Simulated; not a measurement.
Results of a calculation; reference values are marked as such.
Polarisability of neutral thorium, [Rn] 6d2 7s2, at imaginary frequency. Code: a radial shooting solver on a logarithmic mesh with Libxc functionals. Model: scalar-relativistic Kohn-Sham, LB94 model potential, spin-polarised, spherical densities, finite nucleus; open shells are filled with parallel spins first (spin-orbit coupling, left out, can overturn this in heavy ions); Fermi nuclear charge, rms radius 5.7848 fm. Response by self-consistent Sternheimer equations with the Hartree and adiabatic LDA kernel, the relativistic mass of each level held fixed and spin-orbit coupling left out.

| w (hartree) | alpha1(iw) (bohr^3) |
|---|---|
| 0.00266 | 119.6 |
| 0.0143 | 118.7 |
| 0.0360 | 113.9 |
| 0.0697 | 101.4 |
| 0.118 | 80.72 |
| 0.186 | 57.65 |
| 0.280 | 38.34 |
| 0.413 | 24.65 |
| 0.605 | 15.57 |
| 0.892 | 9.576 |
| 1.35 | 5.565 |
| 2.12 | 2.962 |
| 3.59 | 1.386 |
| 6.94 | 0.5058 |
| 17.5 | 0.1134 |

Static values: alpha1 = 119.6 bohr^3 (17.73 angstrom^3; uncoupled 217.1). C6 = 2023, triple-dipole C9 = 169100 atomic units. One-pole (London) frequency 4 C6 / (3 alpha1^2) = 0.188 hartree, against 0.244 for minus the highest occupied eigenvalue. Recommended static value: 217 bohr^3 (Schwerdtfeger and Nagle, 2023 table).

The calculation behind this needed 1.9 s (wall time) on one thread (processor not recorded).
